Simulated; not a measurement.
Reactions of BH$_{3}$S$_{3}$ (`SB(S)S`).

Computed with an electronic-structure code on PBE0-D4/def2-TZVP structures; ΔE is electronic, products minus reactants. CBS: MP2 limit from def2 TZ/QZ plus the TZ coupled-cluster correction, frozen cores. This one scheme is used for every species, atoms too. Functionals use def2-TZVPP. Open shells (•) are unrestricted, without spin–orbit coupling. Spin–orbit coupling would lower the free atoms: a little for B, S. Bonds to Br are less sure, by a few kJ/mol each and by 10 to 20 or more in all where they break to atoms, as the def2 sets lack core-valence functions. Scalar relativity is left out up to krypton. Each species was taken in one conformer, which may not be the lowest.

```csv
reaction,B2PLYP (eV),CCSD(T)/CBS(def2) (eV)
`SB(S)S` → B• + 3 H• + 3 S•,23.25,23.60
`SB(S)S` + HCl → `SB(S)Cl` + H₂S,-0.21,-0.18
`SB(S)S` → `S[B]S`• + `[SH]`•,4.33,4.54
`SB(S)S` + HBr → `SB(S)Br` + H₂S,-0.13,-0.14
`SB(S)S` + `O[SiH3]` → `[SiH3]OB(S)S` + H₂S,-0.59,-0.56
`SB(S)S` + CH₃OH → `COB(S)S` + H₂S,-0.64,-0.61
`SB(S)S` + H₂O → `OB(S)S` + H₂S,-0.58,-0.48
`SB(S)S` + NH₃ → `NB(S)S` + H₂S,-0.39,-0.35
`SB(S)S` + H–F → `FB(S)S` + H₂S,-0.71,-0.57
```

Largest T1 diagnostic: 0.017, for `S[B]S`•.

Wall-clock times of runs on species here (2 to 10 atoms): PBE0-D4/def2-TZVPP single point (18 runs), 0.15 to 7.5 s each; PBE0-D4/def2-TZVP vibrational analysis (15 runs), 0.8 s to 2.3 min each. They ran on 2 to 4 threads of AMD EPYC 7R13 or Arm Neoverse V1 (where recorded). Some hosts were shared, and the program was a development build.
